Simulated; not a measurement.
Program: an electronic-structure code.

Input:

```yaml
crystal:
  periodic: [false, false, false]
  atoms:
    - { symbol: Zr, position_ang: [-0.089039, -0.055012, -0.060013] }
    - { symbol: O, position_ang: [-0.324498, -0.095506, 1.811805] }
    - { symbol: H, position_ang: [-0.436646, -0.125595, 2.74667] }
    - { symbol: Cl, position_ang: [2.23261, -0.007322, -0.577109] }
    - { symbol: F, position_ang: [-0.905307, 1.516941, -0.739637] }
    - { symbol: Cl, position_ang: [-1.12972, -1.955507, -1.042317] }
basis:
  gaussian: { orbitals: def2-SVP }
hamiltonian:
  xc: hf
md:
  timestep: 0.5
  n_steps: 25
  ensemble: npt_langevin
  temperature: 1500.0
  initial_velocities: maxwell_boltzmann
  seed: 535128
  pressure: 1.0
```

Command:

```bash
$ dft run input.yaml --threads 1 --pin off --max-ram 2048MiB --backend cpu --events-out ev --progress --plain --runs-dir out
```

Question: What does the program answer?

Answer: The program refused the input.

```
Error: invalid value for `basis.gaussian`: such a run doesn't read md.pressure; remove what it names
```

Run time: the run behind this (6 atoms in its input) lasted 0.02 s of wall time on one thread of Arm Neoverse V1. The host was shared with other jobs. The program was a development build.
